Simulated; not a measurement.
Coulomb parameter of the 5f shell of the uranium ion U+ in the model configuration [Rn] 5f1 6d2 7s2, as a second difference U = [E(n + 0.5) + E(n - 0.5) - 2 E(n)] / (0.5)^2 with all orbitals relaxed. "Bare": the charge of the atom changes with n. "Screened": the 6d shell takes up the change at fixed total charge, which measures U(5f,5f) + U(6d,6d) - 2 U(5f,6d). Method: Dirac Kohn-Sham, PBEsol, spin-unpolarised, spherical densities, finite nucleus; open shells are shared between the two j in proportion to 2j + 1; Fermi nuclear charge, rms radius 5.8571 fm; computed with a radial shooting solver on a logarithmic mesh with Libxc functionals.

| case | configuration | E - E(n) (eV) |
|---|---|---|
| start | [Rn] 5f1 6d2 7s2 | 0.000 |
| bare +0.5 | [Rn] 5f1.5 6d2 7s2 | -7.201 |
| bare -0.5 | [Rn] 5f0.5 6d2 7s2 | 10.249 |
| screened +0.5 | [Rn] 5f1.5 6d1.5 7s2 | -2.922 |
| screened -0.5 | [Rn] 5f0.5 6d2.5 7s2 | 3.560 |

U(bare) = 12.195 eV, U(screened by 6d) = 2.552 eV, against the Slater integral F0(5f,5f) = 18.527 eV with frozen orbitals.

Cost: 5 timed runs behind this needed 0.16 to 0.18 s of wall time each (median 0.16 s), on one thread (processor not recorded).
